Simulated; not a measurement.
# Abstraction of Cl: C2H9ClSi2 + GeHCl2 → C2H9Si2 + GeHCl3

Species: C2H9ClSi2 `C[SiH2][SiH](C)Cl`, singlet; GeHCl2 `[Cl][GeH][Cl]`, doublet; C2H9Si2 `C[SiH][SiH2]C`, doublet; GeHCl3 `[Cl][GeH]([Cl])[Cl]`, singlet. A radical takes Cl: the energy is the difference in strength between the Si–Cl bond broken and the Ge–Cl bond made.

Shapes, held fixed at every level: PBE0-D4/def2-TZVP. Flexible molecules stand in one conformer, not always the lowest. Programs: an electronic-structure code. Electronic energies: no zero-point or thermal term.

```tsv
level	kind	ΔE (kJ/mol)	less CCSD(T)/def2-TZVPP
MP2/def2-TZVPP	perturbation theory	+52.8	+0.6
HF/def2-TZVPP	Hartree–Fock	+55.8	+3.6
PBE-D4/def2-TZVPP	GGA	+63.8	+11.6
r2SCAN-D4/def2-TZVPP	meta-GGA	+60.4	+8.2
B2PLYP/def2-TZVPP	double hybrid	+63.0	+10.8
CCSD/def2-TZVPP	coupled cluster or CI	+52.4	+0.2
CCSD(T)/def2-TZVPP	coupled cluster or CI	+52.2	0.0
```

The highest level, CCSD(T)/def2-TZVPP, gives ΔE = +52.2 kJ/mol; the levels span +52.2 to +63.8. The column of differences is taken from that level and isn't an error. No measured value is set beside it here. Open shells run unrestricted. Relativity is left out for Ge. Outer-core shells of Ge are correlated, in sets that cover them unevenly.

Time and hardware: 19 timed runs behind this (inputs of 4 to 14 atoms) needed 1.9 s to 2.8 min of wall time each (median 8 s), on 2 threads of AMD EPYC 7R13 (where recorded), plus one NVIDIA H100 GPU for 10 of the runs. Some hosts and some GPUs were shared, so the times are rough. The program was a development build.
